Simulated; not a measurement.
Po II, configuration [Hg] 6p3 (the NIST ground configuration).

Method: scalar-relativistic Kohn-Sham, SCAN, spin-unpolarised, spherical densities, finite nucleus; meta-GGA in the generalised Kohn-Sham scheme; Fermi nuclear charge, rms radius 5.5628 fm; computed with a radial shooting solver on a logarithmic mesh with Libxc functionals.

Energy parts (eV):
total: -603779.95
kinetic: 686816.85
electron-nucleus: -1509892.22
Hartree: 230290.44
exchange-correlation: -10995.02

Orbitals (lengths in bohr, moments of r in powers of bohr):
| orbital | occ. | eigenvalue (eV) | <r^4> | <1/r> | <r> |
|---|---|---|---|---|---|
| 1s | 2 | -93328.03 | 3.138e-07 | 105.2 | 0.01554 |
| 2s | 2 | -16883.11 | 0.00004476 | 24.75 | 0.06536 |
| 2p | 6 | -14402.82 | 0.00003779 | 21.54 | 0.05967 |
| 3s | 2 | -4118.196 | 0.001595 | 9.174 | 0.1686 |
| 3p | 6 | -3408.399 | 0.001804 | 8.246 | 0.1710 |
| 3d | 10 | -2703.851 | 0.001391 | 7.714 | 0.1552 |
| 4s | 2 | -971.5678 | 0.03420 | 3.956 | 0.3699 |
| 4p | 6 | -738.0358 | 0.04613 | 3.548 | 0.3950 |
| 4d | 10 | -473.1773 | 0.06125 | 3.194 | 0.4142 |
| 4f | 14 | -183.5959 | 0.09169 | 2.814 | 0.4291 |
| 5s | 2 | -183.5177 | 0.7735 | 1.685 | 0.8112 |
| 5p | 6 | -117.2018 | 1.339 | 1.452 | 0.9207 |
| 5d | 10 | -42.5462 | 4.117 | 1.121 | 1.172 |
| 6s | 2 | -25.3175 | 31.56 | 0.6369 | 2.018 |
| 6p | 3 | -13.1067 | 93.97 | 0.4825 | 2.618 |

The highest occupied level is 6p at -13.107 eV. The density falls to 0.001 e/bohr^3 at r = 4.36 bohr.

Run time: the calculation behind this took 0.18 s on one thread (processor not recorded).
